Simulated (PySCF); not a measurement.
**A survey of 19F NMR shifts**

[PySCF 2.14.0 with density-fitted response routines: shielding tensors at PBE0/pcSseg-1 (GIAO); GFN2-xTB geometry; equivalent nuclei averaged; non-relativistic; a single conformation; isolated molecule]

Shieldings were converted by a linear fit to measured shifts: 19F: δ = 146.13 − 0.903σ +14.6 on sp3 carbon (rms 6.0 ppm, 223 shifts, 7.0 ppm with the 5 outliers that the fit left out vs CFCl3, solution or neat liquid). A few per cent of atoms miss by over 2 rms, more outside the fitted compound classes.

Problem. Give the 19F shifts of `N#C[C@@]1(F)CCC[SiH2][SiH2]1`, `C[C@@H]1[SiH2]C[C@@H]1C(F)=C(F)F`, `C#CC1=C(CC(F)(F)F)C[C@H]1F`, `C=C1C=CC(OC)=C1F`, `OCc1ccc(F)cc1`.

Solution. 
| compound | environment | δ (ppm) |
| --- | --- | --- |
| N#C[C@@]1(F)CCC[SiH2][SiH2]1 | fluorine on an sp3 carbon | -187.4 |
| [CH3:1][C@@H:2]1[SiH2:3][CH2:4][C@@H:5]1[C:6]([F:7])=[C:8]([F:9])[F:10] | F9: vinylic fluorine | -106.4 |
| [CH3:1][C@@H:2]1[SiH2:3][CH2:4][C@@H:5]1[C:6]([F:7])=[C:8]([F:9])[F:10] | F10: vinylic fluorine | -122.4 |
| [CH3:1][C@@H:2]1[SiH2:3][CH2:4][C@@H:5]1[C:6]([F:7])=[C:8]([F:9])[F:10] | F7: vinylic fluorine | -183.6 |
| [CH:1]#[C:2][C:3]1=[C:4]([CH2:5][C:6]([F:7])([F:8])[F:9])[CH2:10][C@H:11]1[F:12] | F7/8/9: fluorine of a CF3 group (×3) | -64.6 |
| [CH:1]#[C:2][C:3]1=[C:4]([CH2:5][C:6]([F:7])([F:8])[F:9])[CH2:10][C@H:11]1[F:12] | F12: fluorine on an sp3 carbon | -176.2 |
| C=C1C=CC(OC)=C1F | vinylic fluorine | -183.3 |
| OCc1ccc(F)cc1 | aryl fluorine | -113.3 |

Problem. Order these by 19F shift, lowest first.
A. OC[C@@]12C=C[C@H]3[C@@H]1[C@]32F
B. C[C@H]([SiH3])[SiH2]/C(C#N)=C\F
C. COc1cccc(F)c1

Solution. A (-190.6 ppm, fluorine on an sp3 carbon), C (-111.3 ppm, aryl fluorine), B (-72.8 ppm, vinylic fluorine).

Run times: 8 timed runs behind this (PBE0/pcSseg-1 NMR shielding; inputs of 16 to 19 atoms) took 19 s to 2.2 min of wall time each (median 48 s), on one thread of various AMD EPYC, Arm Neoverse and Intel Xeon processors (where recorded). Some hosts were shared with other jobs.
